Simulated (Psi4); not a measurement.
C3H11Si3, charge +1, singlet, at a GFN2-xTB geometry (a state made from the parent by changing its charge), with bond 15-5 at 2.0 times its length; Psi4 1.11 with HF/cc-pVDZ.

Input for Psi4:
```
memory 2 GB

molecule {
1 1
  C     1.62216522   -0.45922490   -0.84338670
  Si    0.38337537   -1.73916323   -0.31350314
  C    -1.39476091   -1.20510418   -0.39493616
  Si   -1.70957620    0.42269355    0.65805185
  C    -0.40501302    1.68179612    0.07252196
  Si    1.43455159    1.20002109    0.19069345
  H     1.48411146   -0.19569501   -1.89219992
  H     2.65054294   -0.80756342   -0.74599574
  H     0.78599762   -2.98280475    0.32664587
  H    -1.68606132   -0.97946169   -1.42097005
  H    -2.07939048   -1.97695212   -0.04291549
  H    -1.48520936    0.03871938    2.05370406
  H    -3.08123531    0.84201252    0.38307377
  H    -0.62797222    1.96414769   -0.95780627
  H    -0.68216700    3.50205440    1.23550390
  H     1.80297095    0.85166124    1.56493299
  H     2.32857740    2.17948881   -0.42106704
}

set basis cc-pvdz
set d_convergence 1e-10

energy('scf')
print_variables()
```

It wrote (shortened):

```
   => Loading Basis Set <=

    Name: CC-PVDZ
    Role: ORBITAL
    Keyword: BASIS

         ---------------------------------------------------------
                                   SCF
               by Justin Turney, Rob Parrish, Andy Simmonett
                          and Daniel G. A. Smith
                              RHF Reference
         ---------------------------------------------------------

  ==> Geometry <==

    Molecular point group: c1
    Full point group: C1

    Geometry (in Angstrom), charge = 1, multiplicity = 1:

       Center              X                  Y                   Z               Mass
    ------------   -----------------  -----------------  -----------------  -----------------
         C            1.619832955711    -0.454694159173    -0.851541182197    12.000000000000
         SI           0.381043105711    -1.734632489173    -0.321657622197    27.976926534650
         C           -1.397093174289    -1.200573439173    -0.403090642197    12.000000000000
         SI          -1.711908464289     0.427224290827     0.649897367803    27.976926534650
         C           -0.407345284289     1.686326860827     0.064367477803    12.000000000000
         SI           1.432219325711     1.204551830827     0.182538967803    27.976926534650
         H            1.481779195711    -0.191164269173    -1.900354402197     1.007825032230
         H            2.648210675711    -0.803032679173    -0.754150222197     1.007825032230
         H            0.783665355711    -2.978274009173     0.318491387803     1.007825032230
         H           -1.688393584289    -0.974930949173    -1.429124532197     1.007825032230
         H           -2.081722744289    -1.972421379173    -0.051069972197     1.007825032230
         H           -1.487541624289     0.043250120827     2.045549577803     1.007825032230
         H           -3.083567574289     0.846543260827     0.374919287803     1.007825032230
         H           -0.630304484289     1.968678430827    -0.965960752197     1.007825032230
         H           -0.684499264289     3.506585140827     1.227349417803     1.007825032230
         H            1.800638685711     0.856191980827     1.556778507803     1.007825032230
         H            2.326245135711     2.184019550827    -0.429221522197     1.007825032230

  Running in c1 symmetry.

  Rotational constants: A =      0.06653  B =      0.06231  C =      0.03513 [cm^-1]
[...]
   @DF-RHF iter   6:  -986.41330711011051   -6.67469e-05   1.30189e-05 DIIS
   @DF-RHF iter   7:  -986.41331271542651   -5.60532e-06   3.26755e-06 DIIS
   @DF-RHF iter   8:  -986.41331320488950   -4.89463e-07   6.44555e-07 DIIS
   @DF-RHF iter   9:  -986.41331322361668   -1.87272e-08   1.61341e-07 DIIS
   @DF-RHF iter  10:  -986.41331322464828   -1.03159e-09   5.23401e-08 DIIS
   @DF-RHF iter  11:  -986.41331322480028   -1.51999e-10   1.51973e-08 DIIS
   @DF-RHF iter  12:  -986.41331322480346   -3.18323e-12   3.12059e-09 DIIS
   @DF-RHF iter  13:  -986.41331322480960   -6.13909e-12   7.27274e-10 DIIS
   @DF-RHF iter  14:  -986.41331322481085   -1.25056e-12   2.36388e-10 DIIS
   @DF-RHF iter  15:  -986.41331322481244   -1.59162e-12   6.86397e-11 DIIS
  Energy and wave function converged.

  ==> Post-Iterations <==

    Orbital Energies [Eh]
    ---------------------

    Doubly Occupied:

[...]
    Virtual:

[...]
    Final Occupation by Irrep:
              A
    DOCC [    35 ]
    NA   [    35 ]
    NB   [    35 ]

  @DF-RHF Final Energy:  -986.41331322481244

   => Energetics <=

    Nuclear Repulsion Energy =            428.2896427224125091
    One-Electron Energy =               -2203.3172237851113096
    Two-Electron Energy =                 788.6142678378863593
    Total Energy =                       -986.4133132248124411

Computation Completed

Properties will be evaluated at   0.000000,   0.000000,   0.000000 [a0]

Properties computed using the SCF density matrix

 Multipole Moments:

 ------------------------------------------------------------------------------------
     Multipole            Electronic (a.u.)      Nuclear  (a.u.)        Total (a.u.)
 ------------------------------------------------------------------------------------

 L = 1.  Multiply by 2.5417464519 to convert [e a0] to [Debye]
 Dipole X            :          0.8992166           -0.5747937            0.3244229
 Dipole Y            :         -4.1090392            2.3277866           -1.7812525
 Dipole Z            :         -0.7848742            0.0047672           -0.7801070
 Magnitude           :                                                    1.9714659

 ------------------------------------------------------------------------------------

  Variable Map:
  ----------------------------------------------------------------------------
[...]
  Array Variable Map:
  ----------------------------------------------------------------------------
[...]
[...]
```
